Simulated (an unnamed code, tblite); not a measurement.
Forces on trans-W(py)2(CO)4 (C14H10N2O4W) at its r2SCAN-D4/def2-SVP geometry. Total charge 0; singlet.

In the def2 sets W takes a core potential; there is no spin–orbit coupling. The xTB rows come from tblite. Single mean-field runs in def2-TZVP are fitted with def2-universal-jkfit. The restricted singlet is unstable towards broken spin symmetry in Hartree–Fock (as tested in another run); at revPBE-D4/def2-TZVP, PBE0-D4/def2-TZVP this wasn't settled.

GFN2-xTB (tblite), largest force 1.32 eV/Å:

```xyz
31
positions Å, forces eV/Å
W     0.001   -0.001    0.000   -0.008    0.006    0.004
N    -0.376   -0.418    2.157   -0.091   -0.101    0.518
C    -1.025   -1.538    2.558    0.250    0.460    0.064
C    -1.279   -1.833    3.894    0.026    0.031   -0.127
C    -0.853   -0.946    4.886    0.009    0.010   -0.051
C    -0.183    0.210    4.481    0.020    0.018   -0.130
C     0.034    0.436    3.126   -0.227   -0.435   -0.191
H    -1.346   -2.212    1.761    0.082    0.180    0.271
H    -1.808   -2.756    4.142    0.228    0.405   -0.044
H    -1.038   -1.151    5.943    0.082    0.090   -0.466
H     0.177    0.945    5.205   -0.175   -0.346   -0.260
H     0.556    1.331    2.779   -0.156   -0.261    0.144
N     0.376    0.418   -2.157    0.091    0.100   -0.519
C     1.507   -0.004   -2.774   -0.471    0.238    0.033
C     1.777    0.239   -4.117   -0.029   -0.021    0.128
C     0.852    0.947   -4.886   -0.010   -0.010    0.051
C    -0.317    1.385   -4.259   -0.015   -0.028    0.128
C    -0.516    1.105   -2.911    0.448   -0.262    0.097
H     2.212   -0.555   -2.147   -0.190    0.164   -0.222
H     2.711   -0.132   -4.545   -0.411    0.181    0.126
H     1.036    1.153   -5.944   -0.081   -0.090    0.466
H    -1.082    1.945   -4.802    0.358   -0.240    0.178
H    -1.420    1.435   -2.394    0.263   -0.085   -0.193
C    -0.922   -1.656   -0.761   -0.231   -0.383    0.192
O    -1.406   -2.542   -1.334    0.586    1.056    0.516
C     1.014    1.756    0.238    0.139    0.270    0.384
O     1.603    2.757    0.217   -0.659   -1.134   -0.125
C     1.700   -1.072    0.368    0.387   -0.142   -0.271
O     2.613   -1.695    0.725   -1.086    0.694   -0.264
C    -1.790    0.970    0.155   -0.283    0.251   -0.309
O    -2.807    1.477    0.395    1.154   -0.618   -0.129
```

revPBE-D4/def2-TZVP (unnamed code), largest force 0.89 eV/Å:

```
W -0.009 0.006 0.004
N 0.060 0.068 -0.351
C -0.134 -0.246 -0.041
C -0.056 -0.102 -0.004
C -0.026 -0.028 0.148
C 0.049 0.092 0.053
C 0.126 0.236 0.099
H 0.044 0.090 0.096
H 0.039 0.070 -0.011
H 0.015 0.016 -0.084
H -0.030 -0.058 -0.048
H -0.068 -0.117 0.037
N -0.060 -0.069 0.349
C 0.251 -0.130 -0.012
C 0.104 -0.050 -0.018
C 0.024 0.029 -0.148
C -0.095 0.060 -0.032
C -0.242 0.142 -0.044
H -0.094 0.071 -0.073
H -0.071 0.030 0.025
H -0.014 -0.016 0.084
H 0.060 -0.042 0.034
H 0.118 -0.046 -0.060
C 0.376 0.676 0.431
O -0.322 -0.586 -0.384
C -0.443 -0.763 0.011
O 0.387 0.661 -0.018
C -0.694 0.473 -0.269
O 0.602 -0.413 0.241
C 0.775 -0.390 -0.177
O -0.672 0.335 0.162
```

PBE0-D4/def2-TZVP (unnamed code), largest force 1.22 eV/Å:

```
W -0.010 0.007 0.004
N -0.081 -0.089 0.459
C 0.117 0.227 0.135
C 0.100 0.174 -0.039
C 0.049 0.055 -0.281
C -0.069 -0.142 -0.129
C -0.138 -0.251 -0.001
H 0.117 0.245 0.283
H 0.172 0.302 -0.072
H 0.061 0.067 -0.346
H -0.121 -0.244 -0.229
H -0.189 -0.324 0.119
N 0.081 0.088 -0.460
C -0.234 0.147 -0.083
C -0.176 0.072 0.073
C -0.050 -0.054 0.281
C 0.148 -0.104 0.094
C 0.257 -0.121 -0.048
H -0.256 0.199 -0.220
H -0.306 0.124 0.132
H -0.060 -0.067 0.347
H 0.254 -0.183 0.170
H 0.327 -0.122 -0.183
C -0.344 -0.652 -0.504
O 0.497 0.919 0.618
C 0.459 0.764 -0.088
O -0.620 -1.048 0.042
C 0.676 -0.481 0.336
O -0.949 0.652 -0.391
C -0.776 0.365 0.252
O 1.064 -0.524 -0.270
```

Wall time of the runs with 31 atoms in the input: PBE0-D4/def2-TZVP single point in the unnamed code, 4.8 s on one NVIDIA H100 GPU, with 2 threads; revPBE-D4/def2-TZVP single point in the unnamed code, 4.9 s on one NVIDIA H100 GPU, with 2 threads. They ran on 2 threads of AMD EPYC 7R13, plus one NVIDIA H100 GPU. The times give a sense of scale, and aren't a controlled comparison. The hosts and some GPUs were shared, and the unnamed code was a development build.
